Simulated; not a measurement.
# Molecular dynamics of C2H8AlCl

Input file:

```yaml
crystal:
  periodic: [false, false, false]
  atoms:
    - { symbol: Al, position_ang: [-0.04703, -0.250895, 0.020358] }
    - { symbol: C, position_ang: [0.037459, -0.155938, 2.169091] }
    - { symbol: H, position_ang: [-0.726247, -0.533622, 2.880205] }
    - { symbol: H, position_ang: [1.047879, -0.385095, 2.562808] }
    - { symbol: H, position_ang: [-0.100095, 0.950351, 2.166895] }
    - { symbol: C, position_ang: [1.703013, -0.089249, -0.844498] }
    - { symbol: H, position_ang: [2.45255, -0.741973, -0.352438] }
    - { symbol: H, position_ang: [1.644609, -0.374506, -1.914388] }
    - { symbol: H, position_ang: [2.069753, 0.956964, -0.794672] }
    - { symbol: Cl, position_ang: [-1.850743, 0.725661, -0.642736] }
    - { symbol: H, position_ang: [-0.477879, -1.924185, 0.396242] }
    - { symbol: H, position_ang: [-0.325968, -1.321315, 1.288032] }
basis:
  gaussian: { orbitals: cc-pVDZ }
hamiltonian:
  xc: pbe
md:
  timestep: 0.5
  n_steps: 200
  ensemble: nve
  temperature: 100.0
  initial_velocities: maxwell_boltzmann
  seed: 9359
```

Run as:

```bash
$ dft run input.yaml --threads 2 --pin off --max-ram 3072MiB --backend cpu --events-out ev --progress --plain --runs-dir out
```

It starts at the highest image of a converged band, a first-order saddle point between two minima.

Output, in part (one step line in 3, the closing report, with atoms numbered from 0):

```
md step     0: t =     0.00 fs  T =   100.0 K  F+E_penalty+E_count = -21312.30609400 eV  E_kin = 0.129260 eV  conserved = -21312.17683400 eV  (27 SCF iters)
md step     3: t =     1.50 fs  T =    84.6 K  F+E_penalty+E_count = -21312.28581148 eV  E_kin = 0.109304 eV  conserved = -21312.17650772 eV  (31 SCF iters)
md step     6: t =     3.00 fs  T =    68.2 K  F+E_penalty+E_count = -21312.26439626 eV  E_kin = 0.088168 eV  conserved = -21312.17622861 eV  (31 SCF iters)
md step     9: t =     4.50 fs  T =    75.4 K  F+E_penalty+E_count = -21312.27407013 eV  E_kin = 0.097512 eV  conserved = -21312.17655841 eV  (31 SCF iters)
md step    12: t =     6.00 fs  T =    80.5 K  F+E_penalty+E_count = -21312.28059774 eV  E_kin = 0.104059 eV  conserved = -21312.17653881 eV  (30 SCF iters)
md step    15: t =     7.50 fs  T =    85.3 K  F+E_penalty+E_count = -21312.28641952 eV  E_kin = 0.110319 eV  conserved = -21312.17610088 eV  (30 SCF iters)
md step    18: t =     9.00 fs  T =   130.3 K  F+E_penalty+E_count = -21312.34448076 eV  E_kin = 0.168429 eV  conserved = -21312.17605156 eV  (29 SCF iters)
md step    21: t =    10.50 fs  T =   220.3 K  F+E_penalty+E_count = -21312.46146348 eV  E_kin = 0.284789 eV  conserved = -21312.17667462 eV  (30 SCF iters)
md step    24: t =    12.00 fs  T =   299.6 K  F+E_penalty+E_count = -21312.56487172 eV  E_kin = 0.387304 eV  conserved = -21312.17756811 eV  (30 SCF iters)
md step    27: t =    13.50 fs  T =   306.5 K  F+E_penalty+E_count = -21312.57355770 eV  E_kin = 0.396230 eV  conserved = -21312.17732806 eV  (30 SCF iters)
md step    30: t =    15.00 fs  T =   317.9 K  F+E_penalty+E_count = -21312.58633721 eV  E_kin = 0.410909 eV  conserved = -21312.17542778 eV  (29 SCF iters)
md step    33: t =    16.50 fs  T =   472.2 K  F+E_penalty+E_count = -21312.78836641 eV  E_kin = 0.610403 eV  conserved = -21312.17796307 eV  (28 SCF iters)
md step    36: t =    18.00 fs  T =   574.9 K  F+E_penalty+E_count = -21312.92111273 eV  E_kin = 0.743064 eV  conserved = -21312.17804836 eV  (29 SCF iters)
md step    39: t =    19.50 fs  T =   573.5 K  F+E_penalty+E_count = -21312.91793753 eV  E_kin = 0.741307 eV  conserved = -21312.17663025 eV  (29 SCF iters)
md step    42: t =    21.00 fs  T =   588.1 K  F+E_penalty+E_count = -21312.93657825 eV  E_kin = 0.760195 eV  conserved = -21312.17638342 eV  (29 SCF iters)
md step    45: t =    22.50 fs  T =   654.5 K  F+E_penalty+E_count = -21313.02270247 eV  E_kin = 0.846038 eV  conserved = -21312.17666406 eV  (29 SCF iters)
md step    48: t =    24.00 fs  T =   742.8 K  F+E_penalty+E_count = -21313.13765062 eV  E_kin = 0.960122 eV  conserved = -21312.17752850 eV  (28 SCF iters)
md step    51: t =    25.50 fs  T =   769.9 K  F+E_penalty+E_count = -21313.17331561 eV  E_kin = 0.995129 eV  conserved = -21312.17818638 eV  (28 SCF iters)
md step    54: t =    27.00 fs  T =   722.7 K  F+E_penalty+E_count = -21313.10992707 eV  E_kin = 0.934103 eV  conserved = -21312.17582415 eV  (28 SCF iters)
md step    57: t =    28.50 fs  T =   771.7 K  F+E_penalty+E_count = -21313.17504279 eV  E_kin = 0.997439 eV  conserved = -21312.17760402 eV  (27 SCF iters)
md step    60: t =    30.00 fs  T =   796.8 K  F+E_penalty+E_count = -21313.20790905 eV  E_kin = 1.029932 eV  conserved = -21312.17797752 eV  (28 SCF iters)
md step    63: t =    31.50 fs  T =   736.1 K  F+E_penalty+E_count = -21313.12810277 eV  E_kin = 0.951430 eV  conserved = -21312.17667229 eV  (28 SCF iters)
md step    66: t =    33.00 fs  T =   701.1 K  F+E_penalty+E_count = -21313.08260404 eV  E_kin = 0.906228 eV  conserved = -21312.17637593 eV  (28 SCF iters)
md step    69: t =    34.50 fs  T =   731.7 K  F+E_penalty+E_count = -21313.12256709 eV  E_kin = 0.945829 eV  conserved = -21312.17673768 eV  (28 SCF iters)
md step    72: t =    36.00 fs  T =   786.4 K  F+E_penalty+E_count = -21313.19440194 eV  E_kin = 1.016478 eV  conserved = -21312.17792345 eV  (28 SCF iters)
md step    75: t =    37.50 fs  T =   782.3 K  F+E_penalty+E_count = -21313.18793592 eV  E_kin = 1.011183 eV  conserved = -21312.17675319 eV  (28 SCF iters)
md step    78: t =    39.00 fs  T =   827.4 K  F+E_penalty+E_count = -21313.24608153 eV  E_kin = 1.069440 eV  conserved = -21312.17664119 eV  (28 SCF iters)
md step    81: t =    40.50 fs  T =   917.9 K  F+E_penalty+E_count = -21313.36490784 eV  E_kin = 1.186478 eV  conserved = -21312.17842993 eV  (28 SCF iters)
md step    84: t =    42.00 fs  T =   904.3 K  F+E_penalty+E_count = -21313.34592074 eV  E_kin = 1.168897 eV  conserved = -21312.17702393 eV  (28 SCF iters)
md step    87: t =    43.50 fs  T =   878.6 K  F+E_penalty+E_count = -21313.31233710 eV  E_kin = 1.135717 eV  conserved = -21312.17662023 eV  (28 SCF iters)
md step    90: t =    45.00 fs  T =   894.5 K  F+E_penalty+E_count = -21313.33300822 eV  E_kin = 1.156214 eV  conserved = -21312.17679463 eV  (28 SCF iters)
md step    93: t =    46.50 fs  T =   931.4 K  F+E_penalty+E_count = -21313.38151461 eV  E_kin = 1.203984 eV  conserved = -21312.17753089 eV  (28 SCF iters)
md step    96: t =    48.00 fs  T =   926.2 K  F+E_penalty+E_count = -21313.37468602 eV  E_kin = 1.197265 eV  conserved = -21312.17742084 eV  (28 SCF iters)
md step    99: t =    49.50 fs  T =   912.2 K  F+E_penalty+E_count = -21313.35553073 eV  E_kin = 1.179170 eV  conserved = -21312.17636081 eV  (28 SCF iters)
md step   102: t =    51.00 fs  T =   950.6 K  F+E_penalty+E_count = -21313.40701726 eV  E_kin = 1.228714 eV  conserved = -21312.17830310 eV  (28 SCF iters)
md step   105: t =    52.50 fs  T =   909.6 K  F+E_penalty+E_count = -21313.35290812 eV  E_kin = 1.175799 eV  conserved = -21312.17710929 eV  (28 SCF iters)
md step   108: t =    54.00 fs  T =   859.0 K  F+E_penalty+E_count = -21313.28687543 eV  E_kin = 1.110314 eV  conserved = -21312.17656098 eV  (28 SCF iters)
md step   111: t =    55.50 fs  T =   859.6 K  F+E_penalty+E_count = -21313.28803181 eV  E_kin = 1.111079 eV  conserved = -21312.17695326 eV  (28 SCF iters)
md step   114: t =    57.00 fs  T =   875.8 K  F+E_penalty+E_count = -21313.30942063 eV  E_kin = 1.132054 eV  conserved = -21312.17736712 eV  (28 SCF iters)
md step   117: t =    58.50 fs  T =   864.0 K  F+E_penalty+E_count = -21313.29421971 eV  E_kin = 1.116743 eV  conserved = -21312.17747687 eV  (28 SCF iters)
md step   120: t =    60.00 fs  T =   834.2 K  F+E_penalty+E_count = -21313.25470006 eV  E_kin = 1.078241 eV  conserved = -21312.17645940 eV  (28 SCF iters)
md step   123: t =    61.50 fs  T =   847.6 K  F+E_penalty+E_count = -21313.27370374 eV  E_kin = 1.095607 eV  conserved = -21312.17809641 eV  (29 SCF iters)
md step   126: t =    63.00 fs  T =   797.7 K  F+E_penalty+E_count = -21313.20811883 eV  E_kin = 1.031062 eV  conserved = -21312.17705643 eV  (30 SCF iters)
md step   129: t =    64.50 fs  T =   752.6 K  F+E_penalty+E_count = -21313.14911204 eV  E_kin = 0.972830 eV  conserved = -21312.17628249 eV  (30 SCF iters)
md step   132: t =    66.00 fs  T =   780.7 K  F+E_penalty+E_count = -21313.18657618 eV  E_kin = 1.009180 eV  conserved = -21312.17739619 eV  (30 SCF iters)
md step   135: t =    67.50 fs  T =   791.5 K  F+E_penalty+E_count = -21313.20051303 eV  E_kin = 1.023065 eV  conserved = -21312.17744837 eV  (29 SCF iters)
md step   138: t =    69.00 fs  T =   767.1 K  F+E_penalty+E_count = -21313.16871347 eV  E_kin = 0.991583 eV  conserved = -21312.17713033 eV  (28 SCF iters)
md step   141: t =    70.50 fs  T =   752.7 K  F+E_penalty+E_count = -21313.14933352 eV  E_kin = 0.972881 eV  conserved = -21312.17645287 eV  (27 SCF iters)
md step   144: t =    72.00 fs  T =   795.5 K  F+E_penalty+E_count = -21313.20610110 eV  E_kin = 1.028242 eV  conserved = -21312.17785874 eV  (30 SCF iters)
md step   147: t =    73.50 fs  T =   783.8 K  F+E_penalty+E_count = -21313.19079690 eV  E_kin = 1.013103 eV  conserved = -21312.17769404 eV  (30 SCF iters)
md step   150: t =    75.00 fs  T =   733.8 K  F+E_penalty+E_count = -21313.12452627 eV  E_kin = 0.948559 eV  conserved = -21312.17596737 eV  (30 SCF iters)
md step   153: t =    76.50 fs  T =   774.5 K  F+E_penalty+E_count = -21313.17857746 eV  E_kin = 1.001164 eV  conserved = -21312.17741327 eV  (29 SCF iters)
md step   156: t =    78.00 fs  T =   799.0 K  F+E_penalty+E_count = -21313.21053441 eV  E_kin = 1.032783 eV  conserved = -21312.17775108 eV  (29 SCF iters)
md step   159: t =    79.50 fs  T =   763.2 K  F+E_penalty+E_count = -21313.16342253 eV  E_kin = 0.986531 eV  conserved = -21312.17689177 eV  (29 SCF iters)
md step   162: t =    81.00 fs  T =   753.6 K  F+E_penalty+E_count = -21313.15016471 eV  E_kin = 0.974051 eV  conserved = -21312.17611364 eV  (29 SCF iters)
md step   165: t =    82.50 fs  T =   835.2 K  F+E_penalty+E_count = -21313.25709730 eV  E_kin = 1.079583 eV  conserved = -21312.17751381 eV  (29 SCF iters)
md step   168: t =    84.00 fs  T =   877.6 K  F+E_penalty+E_count = -21313.31305265 eV  E_kin = 1.134427 eV  conserved = -21312.17862537 eV  (28 SCF iters)
md step   171: t =    85.50 fs  T =   811.7 K  F+E_penalty+E_count = -21313.22517592 eV  E_kin = 1.049250 eV  conserved = -21312.17592575 eV  (28 SCF iters)
md step   174: t =    87.00 fs  T =   844.0 K  F+E_penalty+E_count = -21313.26793232 eV  E_kin = 1.090976 eV  conserved = -21312.17695610 eV  (28 SCF iters)
md step   177: t =    88.50 fs  T =   905.1 K  F+E_penalty+E_count = -21313.34828427 eV  E_kin = 1.169907 eV  conserved = -21312.17837775 eV  (28 SCF iters)
md step   180: t =    90.00 fs  T =   857.8 K  F+E_penalty+E_count = -21313.28606674 eV  E_kin = 1.108812 eV  conserved = -21312.17725479 eV  (28 SCF iters)
md step   183: t =    91.50 fs  T =   796.8 K  F+E_penalty+E_count = -21313.20595504 eV  E_kin = 1.030000 eV  conserved = -21312.17595506 eV  (28 SCF iters)
md step   186: t =    93.00 fs  T =   843.5 K  F+E_penalty+E_count = -21313.26716734 eV  E_kin = 1.090267 eV  conserved = -21312.17690066 eV  (28 SCF iters)
md step   189: t =    94.50 fs  T =   900.5 K  F+E_penalty+E_count = -21313.34291085 eV  E_kin = 1.163934 eV  conserved = -21312.17897700 eV  (28 SCF iters)
md step   192: t =    96.00 fs  T =   807.9 K  F+E_penalty+E_count = -21313.22099399 eV  E_kin = 1.044283 eV  conserved = -21312.17671123 eV  (28 SCF iters)
md step   195: t =    97.50 fs  T =   748.6 K  F+E_penalty+E_count = -21313.14360025 eV  E_kin = 0.967603 eV  conserved = -21312.17599736 eV  (28 SCF iters)
md step   198: t =    99.00 fs  T =   786.8 K  F+E_penalty+E_count = -21313.19529738 eV  E_kin = 1.017025 eV  conserved = -21312.17827271 eV  (28 SCF iters)
md step   200: t =   100.00 fs  T =   766.6 K  F+E_penalty+E_count = -21313.16899489 eV  E_kin = 0.990850 eV  conserved = -21312.17814536 eV  (28 SCF iters)
Total energy: -21313.16904170 eV, -783.2445156978 hartree
Atom 0 at    -0.249941    -0.672349    -0.961233 Å, force     0.733446    -1.634523    -0.634426 eV/Å
Atom 1 at     0.152728     0.054350     3.568110 Å, force     0.000455    -0.797866     0.345180 eV/Å
Atom 2 at    -0.370253     1.046067     3.632282 Å, force     0.346317    -0.520403    -0.132389 eV/Å
Atom 3 at     0.698513    -0.098582     2.593688 Å, force    -0.344566     0.301776     0.527012 eV/Å
Atom 4 at    -0.591382    -0.792373     3.693889 Å, force     0.336605     0.688211    -0.210843 eV/Å
Atom 5 at     1.431921     0.183077    -0.613491 Å, force     1.029887     0.093761     0.173780 eV/Å
Atom 6 at     2.155146    -0.258597     0.126656 Å, force    -0.488511     0.306946    -0.091909 eV/Å
Atom 7 at     2.003071     0.119233    -1.571170 Å, force    -0.026786     0.267433    -0.038486 eV/Å
Atom 8 at     1.171407     1.254896    -0.387180 Å, force     0.493242    -0.530981    -0.010204 eV/Å
Atom 9 at    -1.642121     0.815114    -0.577832 Å, force    -1.516002     0.661654     0.131156 eV/Å
Atom 10 at    -0.411820    -2.180015    -1.707442 Å, force    -0.224935     0.837690     0.483674 eV/Å
Atom 11 at     0.881106    -0.079382     4.421177 Å, force    -0.339151     0.326303    -0.542545 eV/Å
Dipole moment:     0.231674    -0.154515     0.019293 e Å
```

All steps were run. The conserved energy stayed within 0.18 meV per atom of its start (net change -0.11 meV per atom), so the integration is sound. The system heated up, since it started high on the potential surface and ran downhill. A run of 0.1 ps of so small a system gives no equilibrium averages. The orbitals stay closed-shell, which can raise the energy where a bond breaks towards radicals; this wasn't checked here.

The step under study would form Al1–H11, C2–H12 and break Al1–C2, H11–H12. These pairs go: Al1–H11 1.77 → 1.69 Å, C2–H12 1.51 → 1.13 Å, Al1–C2 2.15 → 4.60 Å, H11–H12 1.09 → 6.61 Å. In the last frame they stand as after the step (other bonds may differ from the relaxed reactants and products). Also parted: Al1–H12 1.68 → 5.53 Å. It ends as CH4 + CH4AlCl. Pairs count as bonded within 1.25 times the sum of covalent radii (0.12 Å more for H–H).

Last frame:

```xyz
12
Properties=species:S:1:pos:R:3
Al -0.250 -0.672 -0.961
C 0.153 0.054 3.568
H -0.370 1.046 3.632
H 0.699 -0.099 2.594
H -0.591 -0.792 3.694
C 1.432 0.183 -0.614
H 2.155 -0.259 0.127
H 2.003 0.119 -1.571
H 1.171 1.255 -0.387
Cl -1.642 0.815 -0.578
H -0.412 -2.180 -1.707
H 0.881 -0.079 4.421
```

Time of the run: 4.8 min on 2 threads of AMD EPYC 7R13 Processor (Zen 3) (shared host), peak memory 0.17 GiB.
